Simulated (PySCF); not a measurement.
Er(NC)3 at several levels of theory

Computed with PySCF 2.14.0 (density fitting, no spin-orbit coupling) at the geometry relaxed with BP86:

```xyz
7
Er(NC)3 (singlet in the valence; each metal's 4f electrons, 11 of them, lie in its core potential, out of spins and levels)
Er    0.0000    0.0000    0.0000
N     2.1797    0.0000    0.0000
C     3.3804    0.0000    0.0000
N    -1.0899    1.8877    0.0000
C    -1.6902    2.9275    0.0000
N    -1.0899   -1.8877    0.0000
C    -1.6902   -2.9275    0.0000
```

```json
{"level": "BP86", "basis": "Er lcecp-1-SVP with ECP57, N def2-SVP, C def2-SVP", "state": "singlet", "HOMO (eV)": "-7.36", "gap (eV)": "3.15", "charge on Er1 (e)": "1.19", "population of f-type functions on Er1 (polarisation alone where 4f lies in the core)": "0.05", "dipole about the centre of mass (D)": "0.00", "largest force component (eV/Å)": "0.01"}
{"level": "BP86", "basis": "Er lcecp-1-TZVP with ECP57, N def2-TZVP, C def2-TZVP", "state": "singlet", "HOMO (eV)": "-7.55", "gap (eV)": "3.32", "charge on Er1 (e)": "1.76", "population of f-type functions on Er1 (polarisation alone where 4f lies in the core)": "0.04", "dipole about the centre of mass (D)": "0.00", "largest force component (eV/Å)": "0.93"}
```

In the lcecp rows the 4f levels are missing from HOMO and gap, and the state counts the valence alone.

Charges are Mulliken's, which hang on the basis. The relaxation used the grid (50, 194), these runs (75, 302) or, all-electron (x2c bases, spin-free X2C Hamiltonian), (99, 590).

Q: Order these levels, in the first row's basis, by the HOMO–LUMO gap they give here, smallest first.
A. PBE
B. TPSS
C. M06-L
D. revPBE

A: A (2.88 eV), D (2.97 eV), B (3.37 eV), C (4.10 eV).

Q: And their other results?

A: 
```csv
level,state,HOMO (eV),gap (eV),charge on Er1 (e),population of f-type functions on Er1 (polarisation alone where 4f lies in the core),dipole about the centre of mass (D),largest force component (eV/Å)
revPBE,singlet,-7.19,2.97,1.22,0.05,0.00,0.21
TPSS,singlet,-7.43,3.37,1.30,0.05,0.00,0.39
M06-L,singlet,-7.50,4.10,1.51,0.04,0.00,1.12
PBE,singlet,-7.23,2.88,1.18,0.05,0.00,0.08
```

No frequency check is given that shows the relaxed geometry to be a minimum. An lcecp potential fixes the number of 4f electrons, so in runs with it no electron can move into or out of that shell.

Run times: 5 timed runs behind this (inputs of 7 atoms) took 6.3 to 20 s of wall time each (median 9.4 s), on 2 threads of Arm Neoverse V1. The hosts were shared, so the times are rough.
